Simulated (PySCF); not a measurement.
Problem. Give a GFN2-xTB geometry of `O=C(O)/C=C/CCl`.

Solution. 
```xyz
12
C4H5ClO2 angstrom
O      2.0541    0.2005   -1.2455
C      1.7700   -0.0364   -0.0993
O      2.6976   -0.2379    0.8486
C      0.4049   -0.1481    0.4452
C     -0.6618    0.0314   -0.3295
C     -2.0633   -0.0530    0.1442
Cl    -2.8237    1.5699   -0.0147
H      3.5874   -0.1593    0.4705
H      0.3360   -0.3872    1.4955
H     -0.5155    0.2841   -1.3718
H     -2.6556   -0.7278   -0.4747
H     -2.1289   -0.3371    1.1937
```

Orientation and origin are arbitrary. Atoms count from 1 in this order. Of the pairs four or more bonds apart, O1···H10 is among the closest relative to their van der Waals radii: 2.57 Å, 95 % of the sum of Bondi's values. The 2 C–O bonds span 1.204 Å (O1=C2, drawn double) to 1.341 Å (C2–O3, drawn single), a spread of 0.137 Å. The 3 C–C bonds span 1.330 Å (C4=C5, drawn double) to 1.482 Å (C5–C6, drawn single), a spread of 0.152 Å. O3 (acid hydroxyl oxygen) is bent (angle 110.3°).

Bonds between heavy atoms (Å): O1=C2 1.204, C2–O3 1.341, C2–C4 1.474, C4=C5 1.330, C5–C6 1.482, C6–Cl7 1.799.

Structure optimised with GFN2-xTB, isolated species.

Point group: C1 (no symmetry element, even within 0.4 Å). GFN2-xTB frequencies: not computed here. The numbers are those of one conformer (O1–C2–O3–H 0°, O1–C2–C4–C5 -1°, C4–C5–C6–Cl7 115°).

Time and hardware: the PBE0/pcSseg-1 NMR shielding run behind this (12 atoms in its input) needed 25 s of wall time on one thread (processor not recorded).
